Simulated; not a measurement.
C$_{2}$H$_{8}$BFSi, SMILES `B[SiH](F)CC`. The species carries charge 0 and has multiplicity 1. The structure was optimised at the PBE0-D4/def2-TZVP level. It is one conformer, not always the lowest.

```xyz
13

B     0.527   -2.000   -1.544
Si    0.222   -0.960    0.142
F    -0.971   -1.582    1.032
C    -0.184    0.838   -0.188
C    -0.435    1.646    1.084
H     1.394   -1.648   -2.292
H    -0.105   -2.965   -1.856
H     1.453   -1.042    0.986
H     0.652    1.260   -0.758
H    -1.056    0.888   -0.850
H    -0.675    2.687    0.853
H    -1.267    1.233    1.658
H     0.444    1.645    1.734
```

Question: What is the dipole moment at PBE/def2-TZVPP? (Best estimate.)

Answer: Computed: 1.66 D, with components (0.57, 1.26, -0.92) D in this frame, pointing from negative to positive charge.

Question: And with r2SCAN, B3LYP, ωB97M-V? (Estimate.)

Answer: The calculation gave: r2SCAN 1.68 D, B3LYP 1.69 D, ωB97M-V 1.66 D.

Question: Give the Mulliken charges with PBE, B3LYP, ωB97M-V in def2-TZVPP. (Estimate.)

Answer: Computed: 
```
atom    PBE  B3LYP  ωB97M-V
  B1  -0.11  -0.12    -0.21
 Si2   0.47   0.54     0.51
  F3  -0.30  -0.35    -0.33
  C4  -0.22  -0.24    -0.32
  C5  -0.26  -0.26    -0.32
  H6   0.04   0.05     0.09
  H7   0.05   0.06     0.10
  H8  -0.11  -0.12    -0.07
  H9   0.09   0.08     0.11
 H10   0.08   0.08     0.11
 H11   0.08   0.08     0.11
 H12   0.10   0.10     0.12
 H13   0.09   0.09     0.11
```

B3LYP here is the variant with VWN-RPA as its local correlation; programs differ in this.

Wall-clock times of runs on this molecule (13 atoms): PBE0-D4/def2-TZVPP single point, 2.7 s; wB97M-V/def2-TZVPP single point, 11 s; PBE0-D4/def2-TZVP relaxation, 27 s. They ran on 4 threads of Arm Neoverse V2. The hosts were shared, so the times are rough. The program was a development build.
